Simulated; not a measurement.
Born–Oppenheimer molecular dynamics of H7N3Si (11 atoms, charge 0, multiplicity 1). It starts from a relaxed structure.

All numbers below come from RKS PBE-D4/6-31G.

| Property | Result |
| --- | --- |
| ensemble | NVT, Langevin thermostat |
| time step | 0.5 fs |
| steps asked | 150 |
| set temperature | 1000 K |
| friction | 0.02 /fs |
| seed | 973427 |

Frames 1 fs apart, positions in Å, forces in eV/Å.

Velocities at 10 fs (Å/ps):

```
Si 4.97 -4.20 1.20
H -1.46 1.25 -33.09
N 5.31 7.76 -4.00
H 14.77 21.30 -6.21
H -22.95 12.17 55.46
N 1.48 -4.94 5.07
H -1.91 -20.12 -21.41
H 4.84 0.88 -20.96
N -3.95 7.85 -0.34
H -13.73 13.94 -33.30
H -8.11 -19.48 30.65
```

```xyz
11
Properties=species:S:1:pos:R:3:forces:R:3 time_fs=10 energy_less_start_eV=0.555 T=523
Si 0.025 -0.117 -0.059 1.06 1.19 1.08
H -0.023 -0.180 1.450 0.30 -0.56 0.10
N 1.758 0.165 -0.540 -0.05 0.42 0.51
H 2.507 0.108 0.158 -0.21 -0.53 0.03
H 1.967 0.976 -1.133 -0.32 -0.36 -0.33
N -0.740 1.352 -0.604 -2.65 -0.46 -1.44
H -1.716 1.294 -1.019 1.41 0.12 0.92
H -0.264 2.162 -0.915 0.75 1.09 -0.17
N -1.070 -1.313 -0.662 0.10 -1.21 0.51
H -1.244 -2.256 -0.306 0.15 0.39 0.07
H -1.338 -1.191 -1.610 -0.53 -0.08 -1.27
11
Properties=species:S:1:pos:R:3:forces:R:3 time_fs=11 energy_less_start_eV=0.682 T=490
Si 0.032 -0.120 -0.057 0.98 1.12 0.51
H -0.029 -0.179 1.419 0.30 -0.61 0.68
N 1.763 0.172 -0.542 -0.12 -0.80 1.61
H 2.521 0.123 0.156 -0.40 -0.66 -0.07
H 1.950 0.986 -1.077 -0.05 0.99 -1.36
N -0.739 1.347 -0.599 -2.19 0.54 -1.90
H -1.708 1.274 -1.038 1.49 0.16 1.00
H -0.254 2.171 -0.935 0.19 0.13 0.19
N -1.075 -1.308 -0.661 0.46 -0.79 1.06
H -1.259 -2.240 -0.334 0.10 -0.37 0.61
H -1.351 -1.212 -1.590 -0.75 0.28 -2.31
11
Properties=species:S:1:pos:R:3:forces:R:3 time_fs=12 energy_less_start_eV=0.797 T=426
Si 0.040 -0.123 -0.053 0.78 1.05 -0.17
H -0.035 -0.185 1.394 0.30 -0.64 1.22
N 1.770 0.177 -0.544 -0.04 -1.66 2.32
H 2.534 0.133 0.160 -0.61 -0.74 -0.23
H 1.937 1.006 -1.026 0.07 1.94 -1.92
N -0.739 1.343 -0.595 -1.17 1.28 -1.96
H -1.683 1.260 -1.045 0.93 0.14 0.78
H -0.243 2.181 -0.950 -0.24 -0.60 0.50
N -1.081 -1.305 -0.661 0.56 -0.03 0.47
H -1.277 -2.224 -0.355 0.00 -1.21 1.10
H -1.374 -1.231 -1.591 -0.59 0.47 -2.09
11
Properties=species:S:1:pos:R:3:forces:R:3 time_fs=13 energy_less_start_eV=0.822 T=508
Si 0.049 -0.126 -0.048 0.51 1.02 -0.71
H -0.042 -0.192 1.381 0.28 -0.67 1.58
N 1.777 0.180 -0.545 0.24 -1.20 2.08
H 2.550 0.130 0.157 -0.74 -0.75 -0.38
H 1.927 1.044 -0.993 -0.04 1.49 -1.55
N -0.741 1.341 -0.593 0.45 1.79 -1.58
H -1.647 1.246 -1.042 -0.32 0.06 0.20
H -0.234 2.188 -0.963 -0.55 -1.12 0.74
N -1.087 -1.304 -0.661 0.38 0.51 -0.70
H -1.298 -2.213 -0.360 -0.06 -1.63 1.32
H -1.405 -1.242 -1.608 -0.15 0.50 -1.00
11
Properties=species:S:1:pos:R:3:forces:R:3 time_fs=14 energy_less_start_eV=0.837 T=606
Si 0.059 -0.129 -0.044 0.13 0.95 -0.93
H -0.047 -0.201 1.382 0.28 -0.67 1.62
N 1.785 0.179 -0.544 0.51 0.66 0.99
H 2.564 0.114 0.148 -0.70 -0.68 -0.39
H 1.917 1.110 -0.971 -0.28 -0.41 -0.49
N -0.744 1.339 -0.589 1.96 1.98 -1.00
H -1.614 1.235 -1.043 -1.60 -0.10 -0.43
H -0.226 2.180 -0.977 -0.67 -1.24 0.85
N -1.093 -1.304 -0.663 0.03 0.48 -1.66
H -1.319 -2.212 -0.357 -0.01 -1.42 1.24
H -1.443 -1.245 -1.630 0.34 0.46 0.19
11
Properties=species:S:1:pos:R:3:forces:R:3 time_fs=15 energy_less_start_eV=0.886 T=617
Si 0.069 -0.131 -0.041 -0.27 0.84 -0.67
H -0.048 -0.216 1.403 0.29 -0.64 1.19
N 1.794 0.178 -0.541 0.45 2.11 0.14
H 2.576 0.079 0.138 -0.56 -0.51 -0.36
H 1.905 1.177 -0.951 -0.29 -2.01 0.31
N -0.746 1.339 -0.584 2.61 1.60 -0.45
H -1.595 1.224 -1.043 -2.34 -0.24 -0.80
H -0.228 2.156 -0.986 -0.45 -0.81 0.73
N -1.101 -1.303 -0.667 -0.36 -0.18 -1.93
H -1.343 -2.222 -0.343 0.22 -0.54 0.86
H -1.479 -1.241 -1.647 0.71 0.38 0.99
11
Properties=species:S:1:pos:R:3:forces:R:3 time_fs=16 energy_less_start_eV=0.935 T=573
Si 0.080 -0.133 -0.037 -0.64 0.69 -0.27
H -0.047 -0.235 1.435 0.32 -0.58 0.60
N 1.802 0.179 -0.538 0.14 2.79 -0.31
H 2.586 0.034 0.123 -0.39 -0.31 -0.32
H 1.890 1.225 -0.931 -0.12 -2.85 0.69
N -0.747 1.341 -0.578 1.96 0.69 -0.18
H -1.595 1.205 -1.047 -2.01 -0.22 -0.63
H -0.237 2.130 -0.984 0.00 0.01 0.36
N -1.108 -1.301 -0.671 -0.69 -0.99 -1.77
H -1.368 -2.234 -0.318 0.48 0.54 0.33
H -1.507 -1.233 -1.660 0.94 0.25 1.50
11
Properties=species:S:1:pos:R:3:forces:R:3 time_fs=17 energy_less_start_eV=0.947 T=675
Si 0.090 -0.132 -0.032 -0.98 0.44 0.12
H -0.039 -0.263 1.475 0.34 -0.49 -0.01
N 1.813 0.180 -0.535 -0.58 2.90 -0.60
H 2.582 -0.017 0.110 0.07 -0.18 -0.08
H 1.876 1.244 -0.903 0.13 -3.04 0.77
N -0.745 1.342 -0.574 -0.03 -0.81 -0.22
H -1.615 1.183 -1.060 -0.61 0.00 0.12
H -0.251 2.103 -0.971 0.73 1.27 -0.28
N -1.115 -1.297 -0.676 -0.74 -1.61 -1.11
H -1.390 -2.243 -0.291 0.71 1.39 -0.16
H -1.528 -1.218 -1.656 0.95 0.14 1.46
11
Properties=species:S:1:pos:R:3:forces:R:3 time_fs=18 energy_less_start_eV=0.972 T=684
Si 0.099 -0.132 -0.028 -1.28 0.09 0.42
H -0.030 -0.300 1.516 0.37 -0.37 -0.58
N 1.824 0.183 -0.533 -1.56 2.59 -0.82
H 2.562 -0.073 0.097 0.80 -0.20 0.34
H 1.872 1.237 -0.868 0.38 -2.67 0.62
N -0.742 1.340 -0.571 -1.94 -2.04 -0.40
H -1.645 1.155 -1.074 0.88 0.32 0.90
H -0.259 2.084 -0.962 1.23 2.22 -0.81
N -1.124 -1.295 -0.683 -0.37 -1.77 -0.09
H -1.407 -2.239 -0.263 0.78 1.75 -0.51
H -1.535 -1.204 -1.643 0.70 0.06 0.92
11
Properties=species:S:1:pos:R:3:forces:R:3 time_fs=19 energy_less_start_eV=0.939 T=789
Si 0.108 -0.132 -0.025 -1.54 -0.26 0.58
H -0.022 -0.343 1.547 0.40 -0.24 -0.96
N 1.834 0.186 -0.531 -1.83 1.46 -0.30
H 2.547 -0.140 0.097 0.83 -0.03 0.20
H 1.877 1.210 -0.827 0.62 -1.70 0.31
N -0.739 1.336 -0.568 -2.57 -2.09 -0.76
H -1.668 1.129 -1.077 1.74 0.58 1.29
H -0.260 2.087 -0.957 1.05 2.10 -0.78
N -1.133 -1.296 -0.690 0.57 -1.30 1.33
H -1.417 -2.210 -0.238 0.63 1.42 -0.57
H -1.531 -1.185 -1.615 0.11 0.05 -0.33
11
Properties=species:S:1:pos:R:3:forces:R:3 time_fs=20 energy_less_start_eV=0.926 T=759
Si 0.115 -0.133 -0.024 -1.75 -0.50 0.56
H -0.017 -0.386 1.559 0.42 -0.14 -1.12
N 1.841 0.190 -0.528 -1.49 -1.03 0.96
H 2.542 -0.212 0.105 0.23 0.49 -0.47
H 1.887 1.169 -0.781 0.90 0.29 -0.23
N -0.738 1.331 -0.567 -1.87 -1.20 -1.06
H -1.668 1.113 -1.062 1.69 0.66 1.19
H -0.252 2.105 -0.959 0.40 1.16 -0.33
N -1.141 -1.298 -0.697 1.87 -0.59 2.99
H -1.424 -2.168 -0.209 0.32 0.70 -0.44
H -1.527 -1.165 -1.583 -0.72 0.16 -2.05
11
Properties=species:S:1:pos:R:3:forces:R:3 time_fs=21 energy_less_start_eV=1.058 T=684
Si 0.122 -0.135 -0.024 -1.93 -0.58 0.37
H -0.005 -0.429 1.553 0.41 -0.06 -1.10
N 1.846 0.195 -0.524 -1.22 -3.99 2.07
H 2.533 -0.285 0.107 -0.25 1.04 -1.04
H 1.909 1.136 -0.731 1.17 2.66 -0.73
N -0.738 1.326 -0.569 -0.63 -0.24 -1.01
H -1.655 1.107 -1.034 1.04 0.57 0.78
H -0.245 2.122 -0.970 -0.17 0.25 0.10
N -1.148 -1.300 -0.705 2.95 0.26 3.84
H -1.443 -2.120 -0.194 -0.04 -0.24 -0.03
H -1.527 -1.144 -1.564 -1.32 0.33 -3.26
```

Of the whole run (75 fs, mean temperature of the second half 961 K): A run of 0.075 ps of so small a system gives no equilibrium averages. Limits of this set-up: no polarisation functions.

Time of the run: 2.8 min on 1 thread of AMD EPYC 9R45 96-Core Processor (Zen 5), with other jobs on the host, peak memory 0.13 GiB.
